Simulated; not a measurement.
Cost and result for the atomization energy of `BN=CC` (10 atoms, 9 bonds).

Cartesian coordinates in Å:
```
B -1.6721 -1.2402 0.2051
N -0.4821 -0.6844 -0.1152
C 0.6076 -0.1592 -0.4001
C 1.0545 1.1807 0.0840
H -2.6179 -1.0288 -0.4993
H -1.7451 -1.9288 1.1828
H 1.3067 -0.6981 -1.0518
H 1.2539 1.8385 -0.7674
H 0.3006 1.6353 0.7250
H 1.9939 1.0850 0.6368
```

The species carries charge 0 and has multiplicity 1. The structure was optimised at the PBE0-D4/def2-TZVP level. Program: an electronic-structure code. All runs use 2 threads of an Arm Neoverse V2 on a shared host. Times are those of one run each, without the atoms' runs, and a repeat can differ threefold. Electronic energies, without spin–orbit coupling; frozen cores. CCSD(T)/CBS adds CCSD(T) − MP2 in def2-TZVPP to the MP2 limit, and its time is that of the two runs behind it. T1 = 0.015. HSE06 is the plane-wave form, built on full-range PBE exchange.

CCSD(T)/CBS is a level of theory with its own doubt, some kJ/mol a heavy atom from the limit and from the frozen cores, so smaller differences don't rank the functionals.

| level | functions | wall time | atomization (kJ/mol) | difference from CCSD(T)/CBS | per bond |
| --- | --- | --- | --- | --- | --- |
| PBE0-D4/def2-TZVPP | 208 | 2 s | 3961.4 | 51.8 | 5.8 |
| PBE-D4/def2-TZVPP (with forces) | 208 | 2.1 s | 4040.0 | 130.4 | 14.5 |
| BHLYP-D4/def2-TZVPP | 208 | 2.1 s | 3844.8 | -64.8 | -7.2 |
| CAM-B3LYP-D4/def2-TZVPP | 208 | 2.4 s | 3969.8 | 60.2 | 6.7 |
| CCSD(T)/def2-SVP | 86 | 2.5 s | 3756.0 | -153.6 | -17.1 |
| HSE06-D4/def2-TZVPP | 208 | 2.6 s | 3964.9 | 55.3 | 6.1 |
| B2PLYP/def2-TZVPP | 208 | 4 s | 3911.8 | 2.2 | 0.2 |
| PBE-QIDH/def2-TZVPP | 208 | 4 s | 3908.7 | -0.9 | -0.1 |
| B97M-V/def2-TZVPP | 208 | 7.5 s | 3947.0 | 37.4 | 4.2 |
| ωB97M-V/def2-TZVPP (with forces) | 208 | 9 s | 3946.8 | 37.2 | 4.1 |
| MP2/def2-QZVPP | 408 | 16 s | 3923.9 | 14.3 | 1.6 |
| CCSD(T)/def2-TZVPP | 208 | 57 s | 3818.1 | -91.5 | -10.2 |
| CCSD(T)/CBS(def2) | – | 73 s | 3909.6 | 0.0 | 0.0 |

At CCSD(T), def2-SVP lies −153.6 kJ/mol from the extrapolated value and def2-TZVPP −91.5 kJ/mol: correlation converges slowly with the basis, and small sets miss more of it in the bonded molecule than in its fragments. Leaving LDA and LC-ωPBE aside and taking each functional with its dispersion term where it has one, the values spread over 195.2 kJ/mol, from BHLYP-D4 to PBE-D4. LDA lies +464.9 kJ/mol from PBE without D4, its usual overbinding. From BLYP to BHLYP (50 % exact exchange), in def2-TZVPP and without D4, the atomization energy moves by −106.9 kJ/mol: exact exchange takes away binding that semilocal exchange gives to molecules.
